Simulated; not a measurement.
PBE against PBE0 for [HfF5]−, multiplicity 1. Each level is taken at its own relaxed geometries (where no basis is named, def2-TZVPD with def2 ECPs; DFT functionals carry a dispersion term only where D3 is named).

The structure compared is the lowest at PBE0 among those that both levels reach and that pass the checks made (modes over 15 cm⁻¹, clear bonding, no singlet with degenerate open orbitals and, where defined, T1 under 0.022 for singlets or 0.03 for open shells and <S²> within 0.1 of the pure value). Its geometry at PBE0:

```xyz
6

Hf     0.0000     0.0000     0.0000
F      1.2872    -0.0001     1.4688
F      0.2559     1.1960    -1.5226
F     -1.0554     1.4035     0.9251
F     -1.5430    -1.1959     0.0539
F      1.0555    -1.4035    -0.9250
```
Charge -1, spin multiplicity 1.

```csv
quantity,PBE,PBE0,PBE − PBE0
C4v saddle (square pyramidal; mode on F atoms) above the D3h minimum (kcal/mol),1.9,2.0,-0.1
mean F–Hf bond (Å),1.982,1.966,+0.016
highest mode (cm⁻¹),583,608,-25
harmonic zero-point energy (kcal/mol),5.52,5.73,-0.22
```

Energy differences are electronic, without zero-point terms. The ab initio and DFT runs are restricted. Only some starts were tried; other isomers or loose complexes may lie lower. Modes are matched by rank, not by symmetry. 

PBE0 is itself an approximate functional, so these are differences between two approximations. Differences are taken before rounding.
Like structures have the same bonds, angles within 12° and torsions within 30°; open shells and d-metal species must also agree within 0.045 Å and 12 % in the top mode, and such a diatomic may not be both longer by over 0.015 Å and stiffer by over 3 % at one level, to screen out the grossest mismatches of electronic state.
Spin–orbit coupling is left out, which matters for heavy atoms.
Bonds are judged by distance (1.2 times the sum of covalent radii, 1.32 for bridging hydrogen, 1.5 where pieces are held stiffly; atoms across a flat four-ring of two O, N, S or halogen bridges, and doubly bridged s-block atoms, are not joined).
